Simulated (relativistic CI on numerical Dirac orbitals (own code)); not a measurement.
# Line list: Electric-dipole lines, Rg⁸⁶⁺

These numbers are calculated, not measured: Dirac-Coulomb-Breit CI, KLI orbitals optimised for each configuration, a model potential for QED, unscaled Slater integrals (own radial code, finite nucleus).

Configuration list (outside the closed core [Ne]): 3s2.3p6.3d7, 3s2.3p5.3d8, 3s2.3p4.3d9, 3s.3p6.3d8, 3p6.3d9, 3s2.3p6.3d6.4s, 3s.3p5.3d9, 3s2.3p6.3d6.4p, 3s2.3p6.3d6.4d, 3s2.3p4.3d8.4s, 3s2.3p5.3d7.4s, 3s2.3p6.3d6.4f, 3s2.3p6.3d5.4s2, 3s2.3p4.3d8.4p, 3s2.3p5.3d7.4p, 3s2.3p6.3d6.5s. Levels of other configurations are missing.

```csv
λ vac (nm),Lower,Upper,A (s⁻¹),E lower (Ry),E upper (Ry)
0.23687,3s2.3p6.3d7 4F_9/2 [1],3s2.3p5.3d7.4s 4D°_7/2 [198],1.85e+14,0.000,384.710
0.23729,3s2.3p6.3d7 4F_9/2 [1],3s2.3p5.3d7.4s 4F°_9/2 [194],1.29e+14,0.000,384.028
0.23831,3s2.3p6.3d7 2D_5/2 [3],3s2.3p5.3d7.4s 2D°_5/2 [199],9.99e+13,2.834,385.217
0.23877,3s2.3p6.3d7 2D_5/2 [3],3s2.3p5.3d7.4s 4D°_7/2 [196],6.97e+13,2.834,384.482
0.23917,3s2.3p6.3d7 2P_3/2 [2],3s2.3p5.3d7.4s 2D°_3/2 [191],1.50e+14,1.777,382.796
0.23940,3s2.3p6.3d7 4F_9/2 [1],3s2.3p5.3d7.4s 2G°_9/2 [186],1.39e+14,0.000,380.643
0.23975,3s2.3p6.3d7 2D_5/2 [3],3s2.3p5.3d7.4s 2F°_7/2 [192],1.70e+14,2.834,382.926
0.23987,3s2.3p6.3d7 4F_9/2 [1],3s2.3p5.3d7.4s 4G°_11/2 [182],1.13e+14,0.000,379.898
0.24019,3s2.3p6.3d7 4F_9/2 [1],3s2.3p5.3d7.4s 4G°_11/2 [181],1.26e+14,0.000,379.399
0.24034,3s2.3p6.3d7 2P_3/2 [2],3s2.3p5.3d7.4s 2D°_5/2 [187],1.12e+14,1.777,380.929
0.25839,3s2.3p6.3d7 2D_5/2 [3],3s2.3p6.3d6.4p 2F°_7/2 [143],6.98e+13,2.834,355.502
0.25871,3s2.3p6.3d7 4F_9/2 [1],3s2.3p6.3d6.4p 2H°_11/2 [131],8.37e+13,0.000,352.237
0.25878,3s2.3p6.3d7 4F_9/2 [1],3s2.3p6.3d6.4p 4F°_9/2 [130],7.65e+13,0.000,352.141
0.25917,3s2.3p6.3d7 4F_9/2 [1],3s2.3p6.3d6.4p 4D°_7/2 [125],6.39e+13,0.000,351.606
0.37435,3s2.3p6.3d7 4F_5/2 [13],3s2.3p5.3d8 2D°_5/2 [79],9.02e+13,68.818,312.245
0.37469,3s2.3p6.3d7 2H_9/2 [15],3s2.3p5.3d8 2F°_7/2 [81],1.41e+14,69.669,312.873
0.37618,3s2.3p6.3d7 2G_7/2 [16],3s2.3p5.3d8 2D°_5/2 [79],1.24e+14,70.004,312.245
0.37661,3s2.3p5.3d8 2G°_9/2 [39],3s2.3p4.3d9 2F_7/2 [150],1.79e+14,117.556,359.522
0.37697,3s2.3p6.3d7 4F_9/2 [5],3s2.3p5.3d8 2G°_9/2 [61],6.40e+13,34.602,276.336
0.37741,3s2.3p6.3d7 2D_3/2 [28],3s2.3p5.3d8 2D°_3/2 [121],2.13e+14,104.475,345.925
0.37745,3s2.3p6.3d7 4P_3/2 [6],3s2.3p5.3d8 2P°_3/2 [62],7.42e+13,35.388,276.813
0.37763,3s2.3p6.3d7 4F_7/2 [4],3s2.3p5.3d8 4D°_7/2 [60],5.97e+13,34.019,275.333
0.37765,3s2.3p5.3d8 2H°_11/2 [32],3s2.3p4.3d9 2G_9/2 [146],2.10e+14,114.915,356.216
0.37842,3s2.3p6.3d7 2H_11/2 [7],3s2.3p5.3d8 2G°_9/2 [61],1.44e+14,35.525,276.336
0.37854,3s2.3p6.3d7 4F_9/2 [5],3s2.3p5.3d8 4D°_7/2 [60],5.89e+13,34.602,275.333
0.37871,3s2.3p6.3d7 2F_7/2 [10],3s2.3p5.3d8 2F°_5/2 [63],1.16e+14,36.741,277.365
0.38025,3s2.3p6.3d7 4P_5/2 [8],3s2.3p5.3d8 4D°_7/2 [60],7.27e+13,35.684,275.333
0.38052,3s2.3p6.3d7 2D_5/2 [18],3s2.3p5.3d8 2F°_7/2 [81],7.36e+13,73.393,312.873
0.38093,3s2.3p6.3d7 2H_9/2 [15],3s2.3p5.3d8 2H°_9/2 [75],8.62e+13,69.669,308.887
0.39683,3s2.3p5.3d8 2F°_7/2 [21],3s.3p6.3d8 2D_5/2 [76],1.24e+14,79.533,309.172
0.39705,3s2.3p5.3d8 4G°_11/2 [19],3s.3p6.3d8 4F_9/2 [70],1.56e+14,77.804,307.313
0.39756,3s2.3p5.3d8 4G°_9/2 [29],3s.3p6.3d8 4F_7/2 [112],1.06e+14,112.663,341.879
0.39884,3s2.3p5.3d8 2H°_11/2 [32],3s.3p6.3d8 2G_9/2 [115],9.40e+13,114.915,343.394
0.40106,3s2.3p5.3d8 4F°_9/2 [22],3s.3p6.3d8 4F_9/2 [70],7.26e+13,80.096,307.313
1.0916,3s2.3p6.3d7 4F_9/2 [1],3s2.3p5.3d8 2F°_7/2 [24],1.33e+13,0.000,83.478
1.0991,3s2.3p6.3d7 4F_7/2 [4],3s2.3p5.3d8 2D°_5/2 [37],6.50e+12,34.019,116.927
1.1036,3s2.3p6.3d7 4F_9/2 [5],3s2.3p5.3d8 2G°_7/2 [38],1.06e+13,34.602,117.175
1.1078,3s2.3p6.3d7 2D_5/2 [3],3s2.3p5.3d8 2P°_3/2 [27],9.94e+12,2.834,85.091
1.1109,3s2.3p6.3d7 2H_11/2 [7],3s2.3p5.3d8 2G°_9/2 [39],1.08e+13,35.525,117.556
1.1120,3s2.3p5.3d8 2F°_7/2 [24],3s2.3p4.3d9 2D_5/2 [54],1.71e+13,83.478,165.429
1.1127,3s2.3p6.3d7 4P_5/2 [8],3s2.3p5.3d8 4S°_3/2 [40],1.06e+13,35.684,117.579
1.1247,3s2.3p6.3d7 2D_5/2 [3],3s2.3p5.3d8 2D°_5/2 [26],6.81e+12,2.834,83.860
1.1321,3s2.3p6.3d7 2H_9/2 [15],3s2.3p5.3d8 2G°_7/2 [45],7.28e+12,69.669,150.162
1.1377,3s2.3p6.3d7 4F_9/2 [1],3s2.3p5.3d8 4F°_9/2 [22],6.73e+12,0.000,80.096
1.1478,3s2.3p6.3d7 2H_11/2 [7],3s2.3p5.3d8 2H°_11/2 [32],2.74e+12,35.525,114.915
```

Terms are leading LS components. Brackets give the number of a level in order of energy, since labels repeat. The list gives strong lines, with weight on those to low levels, without lines whose two gauges differ by over a factor of 2.5, among the lowest 200 of 2739 levels, so that lines to higher ones, which can be the strongest, are missing. Levels whose partners in the same complex of configurations lie outside the list can be far off, and so can their lines. Rates are taken at the computed energies, electric ones in the length gauge.

At this charge energies of transitions that change n are usually good to better than 1 %, and those within a shell (Δn = 0) to a few per cent.

LS names give the leading component of a level, which can be under half, so a name can repeat, a term be missing and a line seem to break the LS rules.

The calculation behind this needed 2.2 s (wall time) on one thread (processor not recorded).
